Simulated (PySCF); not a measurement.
Isomers of C5H8N2O2Si.

All values: PBE0/pcSseg-1 (PySCF) at GFN2-xTB geometries, gas phase, one conformer each.

Question: Rank by LUMO energy, lowest first.
A. `[H]/[N:4]=[CH:3]\[C:2](=[CH2:1])[O:5][Si@H:6]([C:7]#[N:8])[O:9][CH3:10]` with C1–C2–C3–N4 179°, C1–C2–O5–Si6 115°, C2–O5–Si6–C7 -155°, O5–Si6–O9–C10 168°
B. `[N:1]#[C:2][CH2:3][C@@H:4]1[CH2:5][Si@@H:6]([C:7]([NH2:8])=[O:9])[O:10]1` with C2–C3–C4–C5 -68°, C5–Si6–C7–N8 72°, Si6–C7–N8–H 8° and 177°, C3–C4–C5–Si6 -108°, C4–C5–Si6–C7 -116°, C5–Si6–O10–C4 8°, C3–C4–O10–Si6 110°
C. `[CH2:1]=[CH:2][c:3]1[n:4][c:5]([CH2:6][O:7][SiH3:8])[n:9][o:10]1` with C1–C2–C3–N4 2°, N4–C5–C6–O7 -41°, C5–C6–O7–Si8 33°
D. `[CH3:1][O:2][C:3](=[O:4])[c:5]1[cH:6][n:7][cH:8][n:9]1[SiH3:10]` with C1–O2–C3–O4 0°, O2–C3–C5–C6 0°
E. `[CH3:1]/[C:2]([C:3]#[N:4])=[N:5]/[SiH2:6][CH2:7][C:8](=[O:9])[OH:10]` with C2–N5–Si6–C7 127°, N5–Si6–C7–C8 166°, Si6–C7–C8–O9 -89°, C7–C8–O10–H -177°
F. `[CH2:1]=[CH:2][CH2:3][c:4]1[n:5][c:6]([O:7][SiH3:8])[n:9][o:10]1` with C1–C2–C3–C4 116°, C2–C3–C4–N5 86°, N5–C6–O7–Si8 0°

Answer: E (-2.35 eV), C (-2.07 eV), A (-1.48 eV), D (-1.30 eV), B (-1.14 eV), F (-0.78 eV).

Question: Rank by HOMO energy, lowest first.
A. `[CH3:1]/[C:2]([C:3]#[N:4])=[N:5]/[SiH2:6][CH2:7][C:8](=[O:9])[OH:10]` with C2–N5–Si6–C7 127°, N5–Si6–C7–C8 166°, Si6–C7–C8–O9 -89°, C7–C8–O10–H -177°
B. `[N:1]#[C:2][CH2:3][C@@H:4]1[CH2:5][Si@@H:6]([C:7]([NH2:8])=[O:9])[O:10]1` with C2–C3–C4–C5 -68°, C5–Si6–C7–N8 72°, Si6–C7–N8–H 8° and 177°, C3–C4–C5–Si6 -108°, C4–C5–Si6–C7 -116°, C5–Si6–O10–C4 8°, C3–C4–O10–Si6 110°
C. `[CH3:1][O:2][Si@H:3]([CH:4]=[O:5])/[N:6]=[C:7](/[CH3:8])[C:9]#[N:10]` with C1–O2–Si3–C4 -52°, O2–Si3–C4–O5 30°, O2–Si3–N6–C7 -2°
D. `[CH3:1][O:2][C:3](=[O:4])[c:5]1[cH:6][n:7][cH:8][n:9]1[SiH3:10]` with C1–O2–C3–O4 0°, O2–C3–C5–C6 0°
E. `[H]/[N:4]=[CH:3]\[C:2](=[CH2:1])[O:5][Si@H:6]([C:7]#[N:8])[O:9][CH3:10]` with C1–C2–C3–N4 179°, C1–C2–O5–Si6 115°, C2–O5–Si6–C7 -155°, O5–Si6–O9–C10 168°
F. `[CH2:1]=[CH:2][c:3]1[n:4][c:5]([CH2:6][O:7][SiH3:8])[n:9][o:10]1` with C1–C2–C3–N4 2°, N4–C5–C6–O7 -41°, C5–C6–O7–Si8 33°

Answer: A (-8.03 eV), F (-7.85 eV), E (-7.69 eV), B (-7.36 eV), D (-7.21 eV), C (-6.93 eV).

Question: Rank by dipole moment, lowest first.
A. `[CH3:1]/[C:2]([C:3]#[N:4])=[N:5]/[SiH2:6][CH2:7][C:8](=[O:9])[OH:10]` with C2–N5–Si6–C7 127°, N5–Si6–C7–C8 166°, Si6–C7–C8–O9 -89°, C7–C8–O10–H -177°
B. `[CH2:1]=[CH:2][c:3]1[n:4][c:5]([O:6][CH2:7][SiH3:8])[n:9][o:10]1` with C1–C2–C3–N4 -179°, N4–C5–O6–C7 180°, C5–O6–C7–Si8 180°
C. `[CH2:1]=[CH:2][c:3]1[n:4][c:5]([CH2:6][O:7][SiH3:8])[n:9][o:10]1` with C1–C2–C3–N4 2°, N4–C5–C6–O7 -41°, C5–C6–O7–Si8 33°
D. `[CH3:1][O:2][C:3](=[O:4])[c:5]1[cH:6][n:7][cH:8][n:9]1[SiH3:10]` with C1–O2–C3–O4 0°, O2–C3–C5–C6 0°
E. `[H]/[N:4]=[CH:3]\[C:2](=[CH2:1])[O:5][Si@H:6]([C:7]#[N:8])[O:9][CH3:10]` with C1–C2–C3–N4 179°, C1–C2–O5–Si6 115°, C2–O5–Si6–C7 -155°, O5–Si6–O9–C10 168°
F. `[CH2:1]=[CH:2][CH2:3][c:4]1[n:5][c:6]([O:7][SiH3:8])[n:9][o:10]1` with C1–C2–C3–C4 116°, C2–C3–C4–N5 86°, N5–C6–O7–Si8 0°

Answer: B (0.88 D), A (2.04 D), E (2.46 D), D (2.79 D), C (3.01 D), F (3.28 D).

All values together:

```json
{"SMILES": "C=Cc1nc(OC[SiH3])no1", "μ (D)": "0.88", "HOMO (eV)": "-7.41", "LUMO (eV)": "-1.78", "lowest IAO charge (e)": "-0.355 (N)", "highest IAO charge (e)": "+0.627 (Si)", "lowest Hirshfeld charge (e)": "-0.211 (N)", "highest Hirshfeld charge (e)": "+0.326 (Si)"}
{"SMILES": "C/C(C#N)=N/[SiH2]CC(=O)O", "μ (D)": "2.04", "HOMO (eV)": "-8.03", "LUMO (eV)": "-2.35", "lowest IAO charge (e)": "-0.594 (C)", "highest IAO charge (e)": "+0.912 (Si)", "lowest Hirshfeld charge (e)": "-0.283 (O)", "highest Hirshfeld charge (e)": "+0.381 (Si)"}
{"SMILES": "[H]/N=C/C(=C/C#N)O[SiH2]OC", "μ (D)": "7.12", "HOMO (eV)": "-7.29", "LUMO (eV)": "-2.29", "lowest IAO charge (e)": "-0.655 (O)", "highest IAO charge (e)": "+1.225 (Si)", "lowest Hirshfeld charge (e)": "-0.227 (N)", "highest Hirshfeld charge (e)": "+0.467 (Si)"}
{"SMILES": "N#CC[C@@H]1C[Si@@H](C(N)=O)O1", "μ (D)": "3.25", "HOMO (eV)": "-7.36", "LUMO (eV)": "-1.14", "lowest IAO charge (e)": "-0.683 (O)", "highest IAO charge (e)": "+1.071 (Si)", "lowest Hirshfeld charge (e)": "-0.289 (O)", "highest Hirshfeld charge (e)": "+0.437 (Si)"}
{"SMILES": "C=CCc1nc(O[SiH3])no1", "μ (D)": "3.28", "HOMO (eV)": "-7.63", "LUMO (eV)": "-0.78", "lowest IAO charge (e)": "-0.551 (O)", "highest IAO charge (e)": "+0.868 (Si)", "lowest Hirshfeld charge (e)": "-0.206 (N)", "highest Hirshfeld charge (e)": "+0.397 (Si)"}
{"SMILES": "[H]/N=C\\C(=C)O[Si@H](C#N)OC", "μ (D)": "2.46", "HOMO (eV)": "-7.69", "LUMO (eV)": "-1.48", "lowest IAO charge (e)": "-0.636 (O)", "highest IAO charge (e)": "+1.342 (Si)", "lowest Hirshfeld charge (e)": "-0.228 (N)", "highest Hirshfeld charge (e)": "+0.514 (Si)"}
{"SMILES": "CO[Si@H](C=O)/N=C(/C)C#N", "μ (D)": "2.58", "HOMO (eV)": "-6.93", "LUMO (eV)": "-2.36", "lowest IAO charge (e)": "-0.642 (O)", "highest IAO charge (e)": "+1.196 (Si)", "lowest Hirshfeld charge (e)": "-0.224 (O)", "highest Hirshfeld charge (e)": "+0.432 (Si)"}
{"SMILES": "C=Cc1nc(CO[SiH3])no1", "μ (D)": "3.01", "HOMO (eV)": "-7.85", "LUMO (eV)": "-2.07", "lowest IAO charge (e)": "-0.631 (O)", "highest IAO charge (e)": "+0.860 (Si)", "lowest Hirshfeld charge (e)": "-0.220 (O)", "highest Hirshfeld charge (e)": "+0.346 (Si)"}
{"SMILES": "COC(=O)c1cncn1[SiH3]", "μ (D)": "2.79", "HOMO (eV)": "-7.21", "LUMO (eV)": "-1.30", "lowest IAO charge (e)": "-0.487 (O)", "highest IAO charge (e)": "+0.762 (Si)", "lowest Hirshfeld charge (e)": "-0.214 (O)", "highest Hirshfeld charge (e)": "+0.344 (Si)"}
```

Conformers: `[CH2:1]=[CH:2][c:3]1[n:4][c:5]([O:6][CH2:7][SiH3:8])[n:9][o:10]1` with C1–C2–C3–N4 -179°, N4–C5–O6–C7 180°, C5–O6–C7–Si8 180°; `[CH3:1]/[C:2]([C:3]#[N:4])=[N:5]/[SiH2:6][CH2:7][C:8](=[O:9])[OH:10]` with C2–N5–Si6–C7 127°, N5–Si6–C7–C8 166°, Si6–C7–C8–O9 -89°, C7–C8–O10–H -177°; `[H]/[N:7]=[CH:6]/[C:5]([O:4][SiH2:3][O:2][CH3:1])=[CH:8]/[C:9]#[N:10]` with C1–O2–Si3–O4 -178°, O2–Si3–O4–C5 -53°, Si3–O4–C5–C6 55°, O4–C5–C6–N7 179°; `[N:1]#[C:2][CH2:3][C@@H:4]1[CH2:5][Si@@H:6]([C:7]([NH2:8])=[O:9])[O:10]1` with C2–C3–C4–C5 -68°, C5–Si6–C7–N8 72°, Si6–C7–N8–H 8° and 177°, C3–C4–C5–Si6 -108°, C4–C5–Si6–C7 -116°, C5–Si6–O10–C4 8°, C3–C4–O10–Si6 110°; `[CH2:1]=[CH:2][CH2:3][c:4]1[n:5][c:6]([O:7][SiH3:8])[n:9][o:10]1` with C1–C2–C3–C4 116°, C2–C3–C4–N5 86°, N5–C6–O7–Si8 0°; `[H]/[N:4]=[CH:3]\[C:2](=[CH2:1])[O:5][Si@H:6]([C:7]#[N:8])[O:9][CH3:10]` with C1–C2–C3–N4 179°, C1–C2–O5–Si6 115°, C2–O5–Si6–C7 -155°, O5–Si6–O9–C10 168°; `[CH3:1][O:2][Si@H:3]([CH:4]=[O:5])/[N:6]=[C:7](/[CH3:8])[C:9]#[N:10]` with C1–O2–Si3–C4 -52°, O2–Si3–C4–O5 30°, O2–Si3–N6–C7 -2°; `[CH2:1]=[CH:2][c:3]1[n:4][c:5]([CH2:6][O:7][SiH3:8])[n:9][o:10]1` with C1–C2–C3–N4 2°, N4–C5–C6–O7 -41°, C5–C6–O7–Si8 33°; `[CH3:1][O:2][C:3](=[O:4])[c:5]1[cH:6][n:7][cH:8][n:9]1[SiH3:10]` with C1–O2–C3–O4 0°, O2–C3–C5–C6 0°.

Run times: 9 timed runs behind this (PBE0/pcSseg-1 NMR shielding; inputs of 18 atoms) took 41 s to 2.3 min of wall time each (median 81 s), on one thread of various Arm Neoverse and Intel Xeon processors. The hosts were shared, so the times are rough.
